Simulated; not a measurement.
Input (B3LYP-D3(BJ)/def2-TZVP):

Input:
```yaml
crystal:
  periodic: [false, false, false]
  atoms:
    - {symbol: B, position_ang: [0.26415818, -0.28134054, 0.50009006]}
    - {symbol: F, position_ang: [0.89668547, 0.12462407, -0.75882423]}
    - {symbol: F, position_ang: [-1.12051100, 0.13785431, 0.26184644]}
basis:
  gaussian:
    orbitals: def2-TZVP
hamiltonian:
  xc: b3lyp
  dispersion: d3bj
total_charge: -1
relax: {f_tol: 0.002, max_steps: 150}
```

Output:

```
Functional definition: B3LYP
integrals: 0.01 GiB planned
481 factors; their error is unknown
mean field: 0.19 GiB planned
mean field evaluation 1: about -6112.5623 eV, gradient 3.5e1 eV
mean field evaluation 2: about -6110.3076 eV, gradient 5.7e1 eV
mean field evaluation 4: about -6114.5013 eV, gradient 4.7e-1 eV
mean field evaluation 8: about -6114.5215 eV, gradient 1.6e-1 eV
mean field evaluation 16: about -6114.5216 eV, gradient 1.1e-5 eV
mean field -6114.52156303 eV, -224.7045228696 hartree, gradient 1.1e-5 eV, S^2 0.000000; 0 other end points of the search recorded, 0 dependent functions left out
the calculation of the forces begins
reference -6114.52175198 eV, -224.7045298137 hartree; 12, 12 occupied and 81, 81 virtual orbitals, 481 factors
relax step   1: F+E_penalty+E_count = -6114.55651982 eV  Δ(F+E_penalty+E_count) = +0.000e0 eV  max|allowed force component| = 1.859e0 eV/Å  Δτ_max = 0.0000 Å  (27 SCF iters, accepted)
these checks for a lower state are left out or cut short: starts, cluster_reference, orbital_swaps, neighbouring_geometries, increment
integrals: 0.01 GiB planned
481 factors; their error is unknown
mean field: 0.19 GiB planned
mean field -6114.61194251 eV, -224.7078442545 hartree, gradient 6.0e-6 eV, S^2 0.000000; 0 other end points of the search recorded, 0 dependent functions left out
the calculation of the forces begins
reference -6114.61213252 eV, -224.7078512370 hartree; 12, 12 occupied and 81, 81 virtual orbitals, 481 factors
relax step   2: F+E_penalty+E_count = -6114.64690121 eV  Δ(F+E_penalty+E_count) = -9.038e-2 eV  max|allowed force component| = 1.094e0 eV/Å  Δτ_max = 0.0308 Å  (28 SCF iters, accepted)
these checks for a lower state are left out or cut short: starts, cluster_reference, orbital_swaps, neighbouring_geometries, increment
integrals: 0.01 GiB planned
481 factors; their error is unknown
mean field: 0.19 GiB planned
mean field evaluation 32: about -6114.6584 eV, gradient 2.1e-5 eV
mean field -6114.65842777 eV, -224.7095525562 hartree, gradient 2.1e-5 eV, S^2 0.000000; 0 other end points of the search recorded, 0 dependent functions left out
the calculation of the forces begins
reference -6114.65861983 eV, -224.7095596142 hartree; 12, 12 occupied and 81, 81 virtual orbitals, 481 factors
relax step   3: F+E_penalty+E_count = -6114.69349852 eV  Δ(F+E_penalty+E_count) = -4.660e-2 eV  max|allowed force component| = 5.058e-1 eV/Å  Δτ_max = 0.0429 Å  (27 SCF iters, accepted)
these checks for a lower state are left out or cut short: starts, cluster_reference, orbital_swaps, neighbouring_geometries, increment
integrals: 0.01 GiB planned
481 factors; their error is unknown
mean field: 0.19 GiB planned
mean field -6114.66631589 eV, -224.7098424392 hartree, gradient 7.0e-6 eV, S^2 0.000000; 0 other end points of the search recorded, 0 dependent functions left out
the calculation of the forces begins
reference -6114.66650770 eV, -224.7098494882 hartree; 12, 12 occupied and 81, 81 virtual orbitals, 481 factors
relax step   4: F+E_penalty+E_count = -6114.70134717 eV  Δ(F+E_penalty+E_count) = -7.849e-3 eV  max|allowed force component| = 4.765e-2 eV/Å  Δτ_max = 0.0149 Å  (30 SCF iters, accepted)
these checks for a lower state are left out or cut short: starts, cluster_reference, orbital_swaps, neighbouring_geometries, increment
integrals: 0.01 GiB planned
481 factors; their error is unknown
mean field: 0.19 GiB planned
mean field -6114.66639112 eV, -224.7098452040 hartree, gradient 2.6e-5 eV, S^2 0.000000; 0 other end points of the search recorded, 0 dependent functions left out
the calculation of the forces begins
reference -6114.66658308 eV, -224.7098522581 hartree; 12, 12 occupied and 81, 81 virtual orbitals, 481 factors
relax step   5: F+E_penalty+E_count = -6114.70142000 eV  Δ(F+E_penalty+E_count) = -7.283e-5 eV  max|allowed force component| = 5.850e-3 eV/Å  Δτ_max = 0.0021 Å  (29 SCF iters, accepted)
these checks for a lower state are left out or cut short: starts, cluster_reference, orbital_swaps, neighbouring_geometries, increment
integrals: 0.01 GiB planned
481 factors; their error is unknown
mean field: 0.19 GiB planned
mean field -6114.66639331 eV, -224.7098452843 hartree, gradient 3.8e-5 eV, S^2 0.000000; 0 other end points of the search recorded, 0 dependent functions left out
the calculation of the forces begins
reference -6114.66658523 eV, -224.7098523375 hartree; 12, 12 occupied and 81, 81 virtual orbitals, 481 factors
relax step   6: F+E_penalty+E_count = -6114.70142323 eV  Δ(F+E_penalty+E_count) = -3.230e-6 eV  max|allowed force component| = 1.110e-3 eV/Å  Δτ_max = 0.0004 Å  (20 SCF iters, accepted)
integrals: 0.01 GiB planned
481 factors; their error is unknown
mean field: 0.19 GiB planned
mean field evaluation 64: about -6114.6664 eV, gradient 1.4e-2 eV
mean field -6114.66639331 eV, -224.7098452843 hartree, gradient 3.8e-5 eV, S^2 0.000000; 1 other end points of the search recorded, 0 dependent functions left out
the calculation of the forces begins
reference -6114.66658523 eV, -224.7098523375 hartree; 12, 12 occupied and 81, 81 virtual orbitals, 481 factors
Total energy: -6114.70161516 eV, -224.7111396636 hartree
Atom 0 at     0.239933    -0.254767     0.451876 Å, force    -0.000476     0.000522    -0.000946 eV/Å
Atom 1 at     0.884767     0.111495    -0.722559 Å, force     0.001110    -0.000266     0.000032 eV/Å
Atom 2 at    -1.084367     0.124409     0.273795 Å, force    -0.000634    -0.000255     0.000914 eV/Å
Dipole moment:    -0.307982     0.337886    -0.613057 e Å
```
